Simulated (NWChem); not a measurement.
|  | SMILES | formula | geometry optimised at |
|---|---|---|---|
| A | O=C([SiH3])C | C2H6OSi | PBE0/def2-SVP |
| B | B(O)O | H3BO2 | PBE0/def2-SVP |
| C | B(O)(O)O[SiH3] | BSiH5O3 | PBE0/def2-SVP |
| D | FC(=C)C(F)=C | C4H4F2 | B3LYP/6-31G* (spherical d) |

Question: Rank by dipole moment, lowest first, as NWChem gives it at KT2/def2-SVP. Flexible species stand in one conformer each, which need not be the lowest.

Answer: D (0.00 D), B (1.58 D), A (2.17 D), C (3.00 D)
